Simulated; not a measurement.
Basis-set series for `C[N](C)[Sn]([OH])([N](C)C)[N](C)C`. Charge 0, multiplicity 1. Sn: def2 effective core potential. The structure was optimised at the PBE0-D4/def2-TZVP level. It is one conformer, not always the lowest.

```json
{"functional": "PBE0-D4", "basis": "def2-TZVPP", "functions": "626", "energy (Eh)": "-693.50143", "HOMO (eV)": "-5.97", "LUMO (eV)": "-0.35"}
{"functional": "PBE0-D4", "basis": "def2-QZVPP", "functions": "1222", "energy (Eh)": "-693.53216", "HOMO (eV)": "-6.00", "LUMO (eV)": "-0.47"}
{"functional": "ωB97M-V", "basis": "def2-TZVPP", "functions": "626", "energy (Eh)": "-693.76745", "HOMO (eV)": "-8.28", "LUMO (eV)": "1.42"}
{"functional": "ωB97M-V", "basis": "def2-QZVPP", "functions": "1222", "energy (Eh)": "-693.79719", "HOMO (eV)": "-8.30", "LUMO (eV)": "1.04"}
```

(1) Give the rows for def2-SVP. (Best estimate.)

Results:

(1) The calculation gave: 
```tsv
functional	basis	functions	energy (Eh)	HOMO (eV)	LUMO (eV)
PBE0-D4	def2-SVP	261	-692.94162	-5.86	-0.02
ωB97M-V	def2-SVP	261	-693.18251	-8.17	1.92
```

Positive LUMOs are unbound and depend on the basis.

Results of the Gaussian-basis code of the program.

Wall times of runs on this molecule (30 atoms): PBE0-D4/def2-SVP single point, 3.3 s on 11 threads; PBE0-D4/def2-TZVP relaxation, 35 s on one NVIDIA H100 GPU, with 11 threads. The processor was AMD EPYC 7R13. The hosts were shared, so the times are rough. The program was a development build.
